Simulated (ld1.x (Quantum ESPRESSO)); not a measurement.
# BLYP TM dataset for Fm (Z = 100), scalar-relativistic all-electron reference.

* Element: Fm (Z = 100)
* Generator: ld1.x (Quantum ESPRESSO) 7.5
* Type: norm-conserving Troullier–Martins (Kleinman–Bylander form)
* Functional: BLYP
* Relativity: scalar-relativistic
* Frozen core: [Xe] 4f14 5d10 6s2
* Valence charge: 20
* Reference configuration: 5f11.5 6p6 6d0.5 7s2 7p0
* Partial waves: 6p (bound): rc 1.75 bohr; 6d (bound): rc 3.05 bohr; 5f (bound): rc 0.90 bohr; 7s (bound): rc 2.65 bohr
* Local potential: the s channel
* Core correction: Bessel-smoothed model core, default radius (core density twice the valence density)

All-electron outer shells of the reference configuration (BLYP, scalar-relativistic, ld1.x):

| shell | level (eV) | outermost node (bohr) | outermost maximum (bohr) |
| --- | --- | --- | --- |
| 5d | -139.13 | 0.37 | 0.68 |
| 6s | -62.10 | 0.66 | 1.14 |
| 6p | -26.46 | 0.76 | 1.39 |
| 5f | -7.17 | 0.37 | 0.82 |
| 7s | -4.45 | 1.49 | 3.10 |
| 6d | -1.00 | 0.91 | 2.27 |
| 7p | -0.93 | 1.97 | 4.93 |

Results:

- Cutoffs needed: 260 Ry and over 300 Ry (the cutoffs (Ry, on a coarse ladder) from which the occupation-weighted sum of valence levels, in a spherical-Bessel basis at the reference potential, stays within 10 and 1 mRy of its value at 400 Ry)
- Ghost test: no extra level below or beside the all-electron valence levels (p, d, f, s tested) (spherical-Bessel basis up to 400 Ry, 20 bohr box)
- Largest excitation error: -267 meV (all-electron minus pseudo) for 5f12 6p6 6d0 7s0 7p0, out of 7 test configurations

Generation and tests took about 2.5 s on one core of a shared server CPU.
